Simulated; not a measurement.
`[SiH3][SiH2]B1C[SiH2]1` + `[OH][GeH3]` → `[SiH3][SiH2][O][GeH3]` + `B1C[SiH2]1` at 600 K and 1 bar (cleavage of the Si–B bond).

Computed with an electronic-structure code on PBE0-D4/def2-TZVP structures; ΔE is electronic, products minus reactants. CCSD(T)/CBS adds triple-zeta CCSD(T) − MP2 to the extrapolated MP2 energy (def2 sets, frozen cores). For Ge outer-core shells are correlated without core-valence functions, which leaves a few kJ/mol of doubt a bond. Scalar relativity is left out up to krypton. Each species was taken in one conformer, which may not be the lowest.

```json
{"species": "`[SiH3][SiH2]B1C[SiH2]1`", "CCSD(T)/CBS energy (Eh)": "-935.41977", "H − E (kJ/mol)": "315.9", "S (J/(mol·K))": "535.0"}
{"species": "`[OH][GeH3]`", "CCSD(T)/CBS energy (Eh)": "-2153.69723", "H − E (kJ/mol)": "132.5", "S (J/(mol·K))": "324.6"}
{"species": "`[SiH3][SiH2][O][GeH3]`", "CCSD(T)/CBS energy (Eh)": "-2734.29409", "H − E (kJ/mol)": "258.3", "S (J/(mol·K))": "520.8"}
{"species": "`B1C[SiH2]1`", "CCSD(T)/CBS energy (Eh)": "-354.85519", "H − E (kJ/mol)": "185.3", "S (J/(mol·K))": "343.4"}
```

H − E and S are ideal-gas, rigid-rotor, harmonic terms from PBE0-D4/def2-TZVP, for one conformer and one mirror image of each species. 1 Eh = 2625.50 kJ/mol, R = 8.31446 J/(mol·K).

Question: By hand: ΔE, ΔH, ΔS and ΔG.

Answer: ΔE = (-2734.29409) + (-354.85519) − (-935.41977) − (-2153.69723) = -0.03228 Eh = -84.8 kJ/mol. Δ(H − E) = 258.3 + 185.3 − 315.9 − 132.5 = -4.8, so ΔH = -89.6 kJ/mol. ΔS = 520.8 + 343.4 − 535.0 − 324.6 = 4.6 J/(mol·K). ΔG = -89.6 − 600 × (4.6)/1000 = -92.4 kJ/mol.

Question: By hand: the equilibrium constant, and the temperature at which ΔG would vanish if ΔH and ΔS stayed fixed.

Answer: log₁₀ K = −ΔG/(RT ln 10) = 8.0. ΔH and −TΔS have one sign here, so there is no such temperature. One of them is within its doubt of zero, so this could turn.

The number of gas molecules stays the same, so ΔS is small and ΔH decides. A doubt of 5 kJ/mol in ΔE shifts log₁₀ K by 0.4 here. Other conformers and mirror images would add mixing entropy, several J/(mol·K) or more a flexible species. Modes under 60 cm⁻¹, often nearly free rotors, make the harmonic entropy too high. These are equilibria of isolated gas molecules and say nothing of rates. Largest T1 diagnostic: 0.015 (customary marks: 0.02 for closed shells, 0.045 for open ones).

Wall-clock times of runs on species here (6 to 14 atoms): PBE0-D4/def2-TZVP relaxation (4 runs), 2.2 to 53 s each; PBE0-D4/def2-TZVP vibrational analysis (4 runs), 11 s to 4.5 min each. They ran on 2 to 4 threads of various Arm Neoverse and Intel Xeon processors. The hosts were shared, and the program was a development build.
